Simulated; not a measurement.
Isolated molecules relaxed with PBE0-D4/def2-TZVP; ΔE leaves out vibrations. CCSD(T)/CBS adds triple-zeta CCSD(T) − MP2 to the extrapolated MP2 energy (def2 sets, frozen cores). This one scheme is used for every species. Functionals use def2-TZVPP. B3LYP here is the variant with VWN-RPA as its local correlation; programs differ in this. Each species was taken in one conformer, which may not be the lowest.

Reaction (ligand exchange at the Si–C bond): `C#C[SiH2]CC` + H–F → `C#C[SiH2]F` + `CC`

`C#C[SiH2]CC`:

Cartesian coordinates in Å:
```
C -1.177 -1.803 -1.958
C -0.264 -1.213 -1.434
Si 1.096 -0.312 -0.605
C 0.532 0.281 1.078
C -0.673 1.215 1.026
H -1.980 -2.325 -2.426
H 2.260 -1.229 -0.489
H 1.473 0.838 -1.469
H 1.385 0.775 1.558
H 0.309 -0.602 1.688
H -0.455 2.115 0.445
H -1.532 0.726 0.560
H -0.975 1.534 2.026
```

H–F:

```xyz
2

F     0.433   -0.064    0.142
H    -0.433    0.064   -0.142
```

`C#C[SiH2]F`:

Cartesian coordinates in Å:
```
C -0.223 0.964 -1.698
C -0.089 0.371 -0.656
Si 0.156 -0.507 0.915
F -1.200 -1.241 1.323
H -0.346 1.486 -2.619
H 1.207 -1.534 0.755
H 0.496 0.460 1.981
```

`CC`:

```xyz
8

C     0.716    0.202    0.150
C    -0.716   -0.202   -0.150
H     1.171   -0.461    0.890
H     1.337    0.166   -0.749
H     0.769    1.220    0.544
H    -1.171    0.461   -0.890
H    -1.337   -0.166    0.749
H    -0.769   -1.220   -0.545
```

| level | ΔE (kcal/mol) | difference from CCSD(T)/CBS |
| --- | --- | --- |
| B3LYP-D4 | -33.8 | -1.5 |
| ωB97X-V | -33.4 | -1.1 |
| ωB97M-V | -33.1 | -0.8 |
| PBE | -31.9 | 0.4 |
| PBE0 | -32.2 | 0.1 |
| HF/def2-TZVPP | -40.0 | -7.7 |
| SCS-MP2/def2-TZVPP | -34.1 | -1.8 |
| CCSD/def2-TZVPP | -33.6 | -1.3 |
| CCSD(T)/def2-TZVPP | -32.6 | -0.3 |
| HF/CBS(def2) | -40.5 | -8.2 |
| CCSD(T)/CBS | -32.3 | 0 |

Largest T1 diagnostic among the species: 0.012.

The D4 term adds +2.7 kcal/mol with B3LYP and +1.6 kcal/mol with PBE0; it sums over pairs of atoms, weighted by their polarisabilities, and B3LYP, whose exchange is more repulsive, gets the larger term. In def2-TZVPP, CCSD(T) changes the Hartree–Fock value by +7.4 kcal/mol (the triples alone add +1.0 kcal/mol) and MP2 changes it by +7.8 kcal/mol.

CCSD(T)/CBS has its own doubt, a few kJ/mol and more with outer-core shells, so smaller differences from it don't rank the levels.

Wall-clock times of runs on species here (2 to 13 atoms): B97M-V/def2-TZVPP single point (3 runs), 0.45 to 7.5 s each on 2 threads; PBE0-D4/def2-TZVPP single point (4 runs), 0.15 to 3.1 s each on 2 to 4 threads; wB97X-V/def2-TZVPP single point (4 runs), 0.4 to 9.6 s each on 2 to 4 threads; wB97M-V/def2-TZVPP single point (4 runs), 0.55 to 13 s each on 2 to 4 threads; PBE0-D4/def2-TZVP vibrational analysis (3 runs), 1.2 s to 4.4 min each on 2 threads; CCSD(T)/def2-TZVPP single point (4 runs), 0.25 s to 3.2 min each on 2 to 4 threads. The processor was Arm Neoverse V2 (where recorded). Some hosts were shared, so the times are rough. The program was a development build.
